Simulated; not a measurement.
All-electron atom: P2+ in [Ne] 3s2 3p1. Calculated with a radial shooting solver on a logarithmic mesh with Libxc functionals: Dirac Kohn-Sham, PBE, spin-unpolarised, spherical densities, finite nucleus; open shells fill j = l - 1/2 first; Fermi nuclear charge, rms radius 3.1889 fm.

X-ray form factor f0, the Fourier transform of the density (f0(0) = 13):

sin(theta)/lambda (1/angstrom),f0 (electrons)
0.05,12.751
0.1,12.084
0.15,11.188
0.2,10.255
0.25,9.410
0.3,8.692
0.4,7.570
0.5,6.652
0.6,5.798
0.8,4.266
1,3.117
1.25,2.228
1.5,1.751
2,1.335

Run time: the run behind this needed 0.09 s of wall time on one thread (processor not recorded).
